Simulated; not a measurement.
Relaxation path of C3H9B2 (drawn as B[C@H](C)[B]C). Calculation: PBE-D3(BJ)/def2-TZVP, unrestricted as run.

SMILES: B[C@H](C)[B]C
```xyz
14

C      2.2459    -0.1881     0.4316
C     -1.4560    -0.9963    -0.0141
B     -1.0924     1.5356    -0.2803
C     -0.4156     0.0931    -0.2794
B      0.7300     0.0604     0.8301
H      2.8740    -0.1724     1.3457
H      2.5837     0.6099    -0.2614
H      2.3425    -1.1756    -0.0651
H     -1.9409    -0.8569     0.9775
H     -0.9757    -1.9984    -0.0391
H     -2.2407    -0.9765    -0.8011
H     -1.6625     1.9298     0.6774
H     -1.0331     2.2162    -1.2442
H      0.0407    -0.0807    -1.2775
```
Charge 0, spin multiplicity 2.

Energy above the end point at the optimiser's evaluations (trial steps that it rejected included):

```tsv
evaluation	kcal/mol
1	26.46
3	22.23
4	22.15
6	17.92
8	10.39
10	6.13
11	5.33
13	5.14
15	5.11
17	5.17
18	5.00
20	4.66
22	2.50
24	0.39
25	0.16
27	0.09
29	0.02
31	0.00
32	0.00
34	0.00
```

Distances along the way (Å):

```tsv
evaluation	B3–B5	B5–H13
1	2.59	3.47
7	2.08	2.68
14	1.79	2.19
20	1.74	1.89
27	1.69	1.37
34	1.68	1.37
```

Outcome: it rearranges (formed B3–B5, B5–H13); minimum (C1). On the way the run lingered on a plateau 5.14 kcal/mol above its end. Another start of this set ends 3.69 kcal/mol lower at this level (bonds 1 B–B, 4 B–C, 3 B–H, 1 C–C, 6 C–H, with one of the H on boron partly bridging the B–B bond; C1). <S²> = 0.75.
